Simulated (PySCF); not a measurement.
## Gas-phase XPS of (Me2Al-mu-NCS)2, computed

Compound: (Me2Al-mu-NCS)2, C6H12Al2N2S2.
Cartesian coordinates in Å at the PBE0-D3(BJ)/def2-SVP level; atoms count from 1:
```
atom  x, y, z in Å
Al1    0.127    1.238   -0.783
C2    -0.590    1.218   -2.596
C3     1.000    2.737    0.109
N4    -1.189    0.414    0.465
C5    -2.250    0.811    0.905
S6    -3.616    1.322    1.468
Al7   -0.141   -1.252    0.778
C8     0.580   -1.227    2.589
C9    -1.026   -2.740   -0.121
N10    1.177   -0.424   -0.469
C11    2.253   -0.802   -0.890
S12    3.636   -1.288   -1.431
H13   -1.379    1.979   -2.721
H14    0.191    1.441   -3.342
H15   -1.030    0.242   -2.859
H16    1.900    3.064   -0.438
H17    0.329    3.610    0.177
H18    1.311    2.480    1.135
H19    1.376   -1.980    2.718
H20    1.012   -0.245    2.844
H21   -0.199   -1.449    3.338
H22   -1.929   -3.062    0.424
H23   -1.336   -2.471   -1.144
H24   -0.364   -3.618   -0.196
```

The calculation used PySCF 2.14.0, delta-SCF UKS SCAN, pcX-2 on the ionised atom, pcseg-1 elsewhere, spin-free X2C. Vertical ΔSCF values, vacuum level as zero.

**Question.** Give the core binding energies atom by atom.

**Answer.** 
```tsv
atom(s)	environment	level	binding energy (eV)	above the level's lowest (eV)	count
C2/C3/C8/C9	carbon bonded to Al and 3 H	C 1s	289.41	0.00	4
C5/C11	carbon bonded to N and S	C 1s	293.30	+3.89	2
N4/N10	nitrogen bonded to 2 Al and C	N 1s	405.22	0.00	2
Al1/Al7	aluminium bonded to 2 C and 2 N	Al 1s	1566.30	0.00	2
S6/S12	sulfur bonded to C	S 1s	2477.56	0.00	2
```

The listed C 1s values span 3.89 eV, from C2/C3/C8/C9 (bonded to 3 H and Al) to C5/C11 (bonded to N and S).

**Question.** Which effective nuclear charge Zeff reproduces each element's mean 1s value in the hydrogen-like formula E = 13.606 eV × Zeff²?

**Answer.** C (Z = 6): mean 290.7 eV, Zeff = 4.62, Z − Zeff = 1.38; N (Z = 7): mean 405.2 eV, Zeff = 5.46, Z − Zeff = 1.54; Al (Z = 13): mean 1566.3 eV, Zeff = 10.73, Z − Zeff = 2.27; S (Z = 16): mean 2477.6 eV, Zeff = 13.49, Z − Zeff = 2.51. Means run over the listed sites, weighted by atom count.

**Question.** Which photon energy gives electrons from N 1s of N4/N10 a kinetic energy of 100 eV, and what is their de Broglie wavelength?

**Answer.** hν = 405.22 + 100 = 505.22 eV, recoil neglected; λ = 12.264 Å/√(E/eV) = 1.23 Å.

Atoms equivalent by their bonding share one computed value, that of the first of them. Not every level is listed. Spin contamination (⟨S²⟩ against 0.75 for a pure doublet) is marked for C 1s of C5/C11 (0.86), which makes this value less certain. Isolated species at its PBE0-D3(BJ)/def2-SVP geometry (one conformer only).

Hardware: 2 threads, Intel Xeon 6975P-C (x86_64), no GPU, shared host. Cost: 83 s wall, 3.5 min CPU, 1.7 GiB resident at most.
